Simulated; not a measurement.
Question: Charge is removed step by step from the 5d5/2 level of Po, starting from [Xe] 4f14 5d(3/2: 4, 5/2: 6) 6s2 6p4. Calculated with a radial shooting solver on a logarithmic mesh with Libxc functionals: Dirac Kohn-Sham, BLYP, spin-unpolarised, spherical densities, finite nucleus; open shells fill j = l - 1/2 first; Fermi nuclear charge, rms radius 5.5628 fm. At the starting occupation the eigenvalue is -30.920 eV. Estimate the energy to remove one whole electron from this level, the eigenvalue at the end, and how far E(n) bends from a straight line.

Answer: Delta-SCF 37.356 eV; final eigenvalue -44.091 eV; the deviation from the straight line is -1.649 eV at 0.5 electron removed, the largest on the grid computed. Slater's transition state (half an electron removed) gives 37.281 eV. Integrating minus the eigenvalue over the occupation (Janak's theorem) gives 37.356 eV. The mean slope of the eigenvalue, de/dn, is 13.2 eV per electron.

Time and hardware: 11 timed runs behind this needed 0.18 to 0.19 s of wall time each (median 0.19 s), on one thread (processor not recorded).
